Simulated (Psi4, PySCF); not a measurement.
CH₂Cl, charge +1, singlet, at a GFN2-xTB geometry (a state made from the parent by changing its charge), atoms displaced at random by about 0.03 Å a coordinate. Base run: TPSS/6-31G, gradient (PySCF).

Here is a job for PySCF.
```python
from pyscf import gto, scf, dft

mol = gto.Mole()
mol.atom = '''
    C    -1.01493143    0.03750384   -0.04105142
    Cl    0.50891634   -0.01393976    0.04430192
    H    -1.58241402    0.94302245   -0.08245302
    H    -1.62443315   -0.88038198   -0.08284492
'''
mol.basis = '6-31g'
mol.charge = 1
mol.verbose = 4
mol.build()

mf = dft.RKS(mol)
mf.xc = 'tpss'
mf.kernel()
g = mf.nuc_grad_method()
grad = g.kernel()
```

Programs used: Psi4, PySCF; a row that names a program was run with it.

The coordinate followed is z of atom 2.

The base run was repeated with changes; each row names its change, and settings that it needs were set with it.

| change | dE/dx (Eh/bohr) | net force (Eh/bohr) |
|---|---|---|
| base | -0.007619 | 0.000011 |
| conv_tol = 1e-4 | -0.007621 | 0.000011 |
| finite difference step (bohr) = 0.05; conv_tol = 1e-11 | -0.007607 | - |
| finite difference step (bohr) = 0.01; conv_tol = 1e-11 | -0.007624 | - |
| grids.level = 1; grid_response = off | -0.007588 | 0.000484 |
| grids.level = 0; grid_response = on | -0.006699 | 0.000000 |
| grids.level = 5; grid_response = off | -0.007617 | 0.000004 |
| finite difference step (bohr) = 1e-3; conv_tol = 1e-11 | -0.007624 | - |
| finite difference step (bohr) = 1e-4; conv_tol = 1e-11 | -0.007624 | - |
| code = psi4 | -0.007618 | 0.000015 |
| density fitting = on; auxbasis_response = off | -0.007629 | 0.000581 |
| conv_tol = 1e-6 | -0.007621 | 0.000011 |

The net force is zero for an exact gradient.
